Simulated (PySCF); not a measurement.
# Electron correlation in Md(83+) (mendelevium, charge +83)

Starting occupation: [Ar]. All numbers are calculated (PySCF 2.14, X2C-1e with screened-nucleus spin-orbit coupling, Gaussian nucleus, in an uncontracted even-tempered set (17 s from 12 bohr⁻², ratio 2.6; 15 p from 16 bohr⁻², ratio 2.6; 5 d from 17 bohr⁻², ratio 2.8; 3 f from 240 bohr⁻², ratio 2.8)). Frozen: [Ne]; 8 electrons correlated; the 58 highest virtual spinors left out.

MP2 pair energies summed by pair of shells (mhartree):

```json
{"pair": "3p3/2-3p3/2", "energy": "-212.83", "share (%)": "46.1"}
{"pair": "3p1/2-3p3/2", "energy": "-148.41", "share (%)": "32.2"}
{"pair": "3p1/2-3p1/2", "energy": "-36.87", "share (%)": "8.0"}
{"pair": "3p3/2-3s1/2", "energy": "-29.65", "share (%)": "6.4"}
{"pair": "3p1/2-3s1/2", "energy": "-18.39", "share (%)": "4.0"}
{"pair": "3s1/2-3s1/2", "energy": "-15.08", "share (%)": "3.3"}
```

Total MP2 correlation energy: -461.24 mhartree.

The virtual space was cut to 54 spinors, which keep -444.09 of the -461.24 mhartree of MP2 correlation.

```tsv
level	correlation energy (mhartree)
CCSD	-473.71
(T)	-0.66
CCSD(T)	-474.37
```

Diagnostics: T1 = 7.3e-05, largest double amplitude 0.024.

Question: Is a single reference adequate?

Answer: Yes: T1 lies below 0.03 and no double amplitude reaches 0.07.

The coupled-cluster values are those of the cut space; adding the MP2 remainder, -17.15 mhartree, estimates the full space.

At this charge the one-electron X2C treatment keeps the bare 1/r₁₂, with no two-electron picture change or Breit term. The effect here is smaller than on the frozen 1s shell.
